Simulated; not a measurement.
Reaction (cleavage of the Ge–Si bond): `C=C[SiH](O)[GeH2][OH]` + NH₃ → `[NH2][GeH2][OH]` + `C=C[SiH2]O`

Calculated with an electronic-structure code (gas phase, PBE0-D4/def2-TZVP geometries, no zero-point term in ΔE). CCSD(T)/CBS adds triple-zeta CCSD(T) − MP2 to the extrapolated MP2 energy (def2 sets, frozen cores). This one scheme is used for every species. DFT in def2-TZVPP. B3LYP here is the variant with VWN-RPA as its local correlation; programs differ in this. For Ge outer-core shells are correlated without core-valence functions, which leaves a few kJ/mol of doubt a bond. Scalar relativity is left out up to krypton. One conformer a species, not always the lowest.

(1) Is it downhill or uphill in electronic energy at CCSD(T)/CBS, and by how much? (Estimate.)

(2) What do these levels give: r2SCAN-D4, PBE0-D4, B3LYP-D4, B2PLYP, PBE, r2SCAN, PBE0, HF/def2-TZVPP, MP2/def2-QZVPP, HF/CBS(def2), MP2/CBS(def2), CCSD/CBS(def2)? (An estimate is asked.)

Largest T1 diagnostic among the species: 0.012.

Results:

(1) Computed: Uphill: ΔE = +4.1 kJ/mol.

(2) The program gave: r2SCAN-D4 7.7, PBE0-D4 14.2, B3LYP-D4 9.4, B2PLYP -1.8, PBE 14.5, r2SCAN 5.8, PBE0 8.7, HF/def2-TZVPP -25.1, MP2/def2-QZVPP -1.0, HF/CBS(def2) -26.8, MP2/CBS(def2) 1.1, CCSD/CBS(def2) 0.6 kJ/mol.

In def2-TZVPP, CCSD(T) changes the Hartree–Fock value by +25.6 kJ/mol (the triples alone add +3.5 kJ/mol) and MP2 changes it by +22.6 kJ/mol. From PBE to PBE0 (25 % exact exchange), in def2-TZVPP and without D4, ΔE moves by −5.9 kJ/mol. The D4 term adds +9.3 kJ/mol with B3LYP and +5.5 kJ/mol with PBE0; it sums over pairs of atoms, weighted by their polarisabilities, and B3LYP, whose exchange is more repulsive, gets the larger term.

Wall-clock times of runs on species here (4 to 14 atoms): PBE0-D4/def2-TZVPP single point (4 runs), 0.46 to 5.5 s each on 2 threads, plus one NVIDIA H100 GPU for one of the runs; PBE0-D4/def2-TZVP vibrational analysis (3 runs), 7.5 s to 4 min each on 2 threads. They ran on AMD EPYC 7R13 or Arm Neoverse V1 (where recorded). Some hosts and some GPUs were shared with other jobs. The program was a development build.
